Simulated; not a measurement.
Gas-phase electronic energies from the program, PBE0-D4/def2-TZVP geometries. CCSD(T)/CBS is the MP2 limit (def2-TZVPP, def2-QZVPP) plus CCSD(T) − MP2 in def2-TZVPP, frozen cores. This one scheme is used for every species. Functionals use def2-TZVPP. Each species was taken in one conformer, which may not be the lowest.

`BOC(=N)Cl` + H–F → `BF` + `N=C(O)Cl`  (ligand exchange at a B–O bond)

| level | ΔE (kcal/mol) |
| --- | --- |
| PBE0-D4 | -10.9 |
| ωB97X-V | -11.4 |
| PBE | -12.0 |
| BLYP | -13.0 |
| r2SCANh | -12.3 |
| r2SCAN0 | -12.0 |
| HF/def2-SVP | -15.3 |
| MP2/def2-QZVPP | -9.3 |

Question: What does CCSD(T)/CBS give? (An estimate is asked.)

Answer: Computed: -9.1 kcal/mol. The listed levels differ from it by -1.8, -2.3, -2.9, -3.9, -3.2, -2.9, -6.2, -0.2 kcal/mol.

Largest T1 diagnostic among the species: 0.014.

The D4 term adds +1.4 kcal/mol with B3LYP and +0.8 kcal/mol with PBE0; it sums over pairs of atoms, weighted by their polarisabilities, and B3LYP, whose exchange is more repulsive, gets the larger term. Leaving LDA and LC-ωPBE aside and taking each functional with its dispersion term where it has one, the values, not all of them listed here, spread over 2.0 kcal/mol, from B97M-V to revPBE-D4. LDA lies +1.4 kcal/mol from PBE without D4. In def2-TZVPP, CCSD(T) changes the Hartree–Fock value by +3.9 kcal/mol (the triples alone add +0.4 kcal/mol) and MP2 changes it by +3.9 kcal/mol.

B3LYP here is the variant with VWN-RPA as its local correlation; programs differ in this.

CCSD(T)/CBS has its own doubt, a few kJ/mol and more with outer-core shells, so smaller differences from it don't rank the levels.

Wall times of runs on species here (2 to 8 atoms): CCSD(T)/def2-SVP single point (4 runs), 0.15 to 7.5 s each; CCSD(T)/def2-QZVPP single point (2 runs), 0.75 to 4.8 s each; LC-wPBE/def2-TZVPP single point (2 runs), 1.8 to 5.5 s each; PBE0-D4/def2-TZVP vibrational analysis (4 runs), 1.2 s to 3.9 min each. They ran on 2 threads of Arm Neoverse N1 or Arm Neoverse V1 (where recorded). Some hosts were shared, and the program was a development build.
